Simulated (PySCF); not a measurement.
Results of a calculation; reference values are marked as such.
## Si2GeH7S2

The system: Si2GeH7S2, a small molecule (built as: Ge site whose three back bonds go to H, SSiH3, SSiH3); neutral, doublet. The structure, one conformer, was relaxed in the gas phase by PBE0-D3(BJ)/def2-SVP. No frequency run checks that it is a minimum.

SMILES: [SiH3][S][GeH][S][SiH3]

```xyz
12

Ge    1.274   -1.573   -0.522
S     1.776   -0.941    1.570
Si    0.218    0.469    2.041
S     0.911    0.161   -1.899
Si   -1.225    0.377   -1.706
H     2.598   -2.222   -1.010
H     0.123    1.530    0.996
H     0.621    1.066    3.345
H    -1.105   -0.206    2.183
H    -1.921   -0.221   -2.882
H    -1.700   -0.303   -0.464
H    -1.533    1.835   -1.638
```
Atoms count from 1 in this order.

EPR values by unrestricted B3LYP, IGLO-III on S Si, def2-TZVP-core on Ge, pcH-1 on H (-core: s and p functions uncontracted, three tight s functions added).

Task: Predict g and the largest hyperfine couplings. Where does the spin sit?

Result: g = 2.0034, 2.0109, 2.0212. The spin sits on Ge1 (60 %, bonded to 2 S + 1 H) by Mulliken populations.
| atom | isotope | isotropic (MHz) | dipolar, principal values (MHz) |
| --- | --- | --- | --- |
| Ge1 | 73Ge | -294.7 | -48.5, 23.9, 24.6 |
| H6 | 1H | 135.8 | -4.3, 0.1, 4.2 |
| S2 | 33S | 6.2 | -21.1, -19.1, 40.2 |
| Si5 | 29Si | -27.5 | -2.4, 1.1, 1.3 |
| S4 | 33S | -2.2 | -16.2, -15.2, 31.4 |
| H9 | 1H | 8.3 | -1.3, -0.9, 2.3 |

Task: How do the isotropic couplings move with BHandHLYP?

Result: Ge1 -294.7 to -314.2 MHz, H6 135.8 to 134.9 MHz, S2 6.2 to 8.0 MHz, Si5 -27.5 to -25.5 MHz.

Hyperfine couplings lack scalar relativity, which matters from Cu on.

The 2 runs behind this took 12 min in all, one thread each of Arm Neoverse N1 on a shared host, launched as `OMP_NUM_THREADS=1 python cluster_run.py task.json out`.
